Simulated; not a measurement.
Method: frozen-core CCSD(T)/aug-cc-pVTZ // B3LYP-D3(BJ)/def2-TZVPD. The geometry is that of the parent before the electron was removed.

Input:
```yaml
crystal:
  periodic: [false, false, false]
  atoms:
    - { symbol: C, position_ang: [0.566721, -0.540039, 0.250812] }
    - { symbol: N, position_ang: [-0.721092, -0.358784, 0.18477] }
    - { symbol: H, position_ang: [1.147001, 0.347477, -0.186361] }
    - { symbol: H, position_ang: [-0.992629, 0.551347, -0.249221] }
basis:
  gaussian: { orbitals: aug-cc-pVTZ }
correlation:
  method: ccsd_t
magnetization:
  spin_polarized: true
  initial_magnetization: 1
```

Output:

```
WARN dft: RAYON_NUM_THREADS=2 ignored (pool sized by the plan → 2); use --threads N
Functional definition: HF
801 factors; integrals over basis functions are off by at most 8.9e-4 eV
mean field evaluation 1: about -2539.5815 eV, gradient 2.0e1 eV
mean field evaluation 2: about -2539.5852 eV, gradient 2.0e1 eV
mean field evaluation 4: about -2541.5228 eV, gradient 3.3e0 eV
mean field evaluation 8: about -2541.7451 eV, gradient 6.2e-1 eV
mean field evaluation 16: about -2541.8857 eV, gradient 1.6e-1 eV
mean field evaluation 32: about -2541.7668 eV, gradient 6.1e-1 eV
mean field evaluation 64: about -2541.5125 eV, gradient 1.1e0 eV
mean field evaluation 96: about -2538.6422 eV, gradient 7.8e0 eV
mean field evaluation 128: about -2526.6576 eV, gradient 1.8e1 eV
mean field evaluation 160: about -2537.9594 eV, gradient 2.2e-2 eV
mean field evaluation 192: about -2537.2950 eV, gradient 4.0e-1 eV
mean field evaluation 224: about -2532.3867 eV, gradient 9.0e0 eV
mean field -2541.88660627 eV, -93.4126098277 hartree, gradient 2.9e-6 eV, S^2 1.027305; 4 other end points of the search recorded, 0 dependent functions left out
determinant -2541.88660627 eV, -93.4126098277 hartree, with singles and doubles -2551.74450083 eV, -93.7748807708 hartree
determinant -2538.91552708 eV, -93.3034246816 hartree, with singles and doubles -2548.20776352 eV, -93.6449080722 hartree
2 core orbitals not correlated
reference -2541.88660627 eV, -93.4126098277 hartree; 6, 5 occupied and 130, 131 virtual orbitals, 801 factors
second order -8.86977297 eV of doubles, -0.00000000 eV of singles
cycle   1  -9.73980254 eV  change   -7.4e-1 eV  update   2.7e-2
cycle   2  -9.77560700 eV  change   -3.6e-2 eV  update   9.4e-3
cycle   3  -9.78233725 eV  change   -6.7e-3 eV  update   5.8e-3
cycle   4  -9.79338174 eV  change   -1.1e-2 eV  update   3.6e-3
cycle   5  -9.80279306 eV  change   -9.4e-3 eV  update   2.1e-3
cycle   6  -9.80637644 eV  change   -3.6e-3 eV  update   9.2e-4
cycle   7  -9.80708079 eV  change   -7.0e-4 eV  update   3.8e-4
cycle   8  -9.80722594 eV  change   -1.5e-4 eV  update   1.8e-4
cycle   9  -9.80698275 eV  change    2.4e-4 eV  update   8.8e-5
cycle  10  -9.80682528 eV  change    1.6e-4 eV  update   4.8e-5
cycle  11  -9.80678364 eV  change    4.2e-5 eV  update   2.3e-5
cycle  12  -9.80675120 eV  change    3.2e-5 eV  update   1.0e-5
cycle  13  -9.80674743 eV  change    3.8e-6 eV  update   4.6e-6
perturbative correction -0.50278996 eV, -0.0184771902 hartree
Total energy: -2552.19614366 eV, -93.7914783386 hartree
```

Cost: around 30 core-seconds (rough).
